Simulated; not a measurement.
Values are calculated unless marked as measured or tabulated.
Q: Coulomb parameter of the 5f shell of the einsteinium ion Es+ in the model configuration [Rn] 5f9 6d2 7s1, as a second difference U = [E(n + 1) + E(n - 1) - 2 E(n)] / (1)^2 with all orbitals relaxed. "Bare": the charge of the atom changes with n. "Screened": the 6d shell takes up the change at fixed total charge, which measures U(5f,5f) + U(6d,6d) - 2 U(5f,6d). Level of theory: Dirac Kohn-Sham, BLYP, spin-unpolarised, spherical densities, point nucleus; open shells are shared between the two j in proportion to 2j + 1 (a radial shooting solver on a logarithmic mesh with Libxc functionals). Estimate both.

A: U(bare) = 13.058 eV, U(screened by 6d) = 3.326 eV, against the Slater integral F0(5f,5f) = 22.763 eV with frozen orbitals.

Cost: 5 timed runs behind this took 0.25 to 0.27 s of wall time each (median 0.26 s), on one thread (processor not recorded).
